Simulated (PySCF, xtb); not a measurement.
B(Cl)2(Et) (C2H5BCl2), SMILES CCB(Cl)Cl. Other conformers were not sampled.

Harmonic wavenumbers (cm⁻¹) from GFN2-xTB in xtb at its own minimum, in rising order: 38, 156, 198, 244, 346, 358, 514, 731, 764, 950, 984, 1058, 1092, 1222, 1300, 1417, 1454, 1501, 1503, 2940, 2967, 3041, 3047, 3052.

Problem. What does PBE0-D3(BJ)/def2-SVP (PySCF) give at its own minimum? (Estimate from the structure and the level; the computed values follow.)

Solution. 34, 174, 206, 265, 377, 385, 548, 705, 932, 975, 984, 1075, 1107, 1244, 1341, 1390, 1409, 1472, 1474, 3040, 3062, 3079, 3156, 3157. Paired by order, the mean absolute difference is 43 cm⁻¹ and the zero-point energies are 44.1 and 45.2 kcal/mol.
